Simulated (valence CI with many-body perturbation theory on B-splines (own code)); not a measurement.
Md61+: what the settings do

Computed by valence CI with perturbative core correlation (CI+MBPT): four valence electrons over a frozen Dirac-Fock core [Kr], a basis of 6 s, 6 p, 5 d, 5 f, 1 g functions for each j, with the one-electron correlation potential Σ1, the two-electron term Σ2, the three-electron term Σ3, Breit, model QED; selected CI, second order for the rest, scaled by the run's own slope (own B-spline code, finite nucleus).

No measured spectrum was set against this ion. As an estimate, large intervals hold to a few tenths of a per cent, small ones and those within an open d or f shell to about a per cent. The list stops below the first excitations out of the core. Only levels of the ground parity were solved; by the run's estimate the other parity begins above the list, which can be wrong where configurations are misplaced.

The reference run has the lowest level (4d3/2^4) J=0 and an ionisation energy of 4110.89 eV. Its largest variational space holds 8556 state functions.

Levels are named by their leading jj configuration (3d3/2^4 stands for four electrons in 3d with j = 3/2), which in mixed levels can hold well under half, so a name can repeat and another be missing. Letters in brackets count levels of one name in rising energy.

Changed runs:
A. size limit of the variational space 10000 → 1500; scale of Σ2 1 → 0
B. cutoff of virtual states (hartree) 20402 → 235000
C. selection threshold (hartree) 2e-08 → 1e-06
D. Davidson iteration limit 60 → 1 (bad on purpose)

Excitation energies of the reference run in cm⁻¹, and shifts in cm⁻¹:

| Level | Reference | A | B | C | D |
| --- | --- | --- | --- | --- | --- |
| (4d3/2^3 4d5/2) J=1 | 712766 | -1631 | +1.3 | -1.8 | +57 |
| (4d3/2^3 4d5/2) J=4 | 774851 | +1727 | +1.3 | -3.2 | +342 |
| (4d3/2^3 4d5/2) J=2 | 793082 | +997 | +1.3 | -2.7 | +304 |
| (4d3/2^3 4d5/2) J=3 | 806890 | +2087 | +1.3 | -3.4 | +332 |
| (4d3/2^2 4d5/2^2) J=2 [a] | 1465560 | -2565 | +2.7 | -3.2 | +145 |
| (4d3/2^2 4d5/2^2) J=0 | 1469290 | -3911 | +2.7 | -1.9 | -3.7 |
| (4d3/2^2 4d5/2^2) J=4 [a] | 1486880 | -836 | +2.7 | -3.6 | +179 |
| (4d3/2^2 4d5/2^2) J=3 [a] | 1494040 | -771 | +2.7 | -3.7 | +279 |
| (4d3/2^2 4d5/2^2) J=5 | 1513590 | +1387 | +2.7 | -3.7 | +110 |
| (4d3/2^2 4d5/2^2) J=6 | 1531240 | +2903 | +2.7 | -2.5 | +20 |
| (4d3/2^2 4d5/2^2) J=1 | 1539510 | -818 | +2.7 | -4.4 | +115 |
| (4d3/2^2 4d5/2^2) J=3 [b] | 1549890 | +819 | +2.7 | -5.1 | +380 |
| Ionisation energy (eV) | 4110.89 | -2.92 | +0.00028 | -0.00025 | -0.0024 |

Run D: The Davidson iterations stopped at their limit.

Time and hardware: 5 timed runs behind this (1 unconverged or failed) lasted 31 to 39 s of wall time each (median 33 s), on one thread of Arm Neoverse V2. The hosts were shared, so the times are rough.
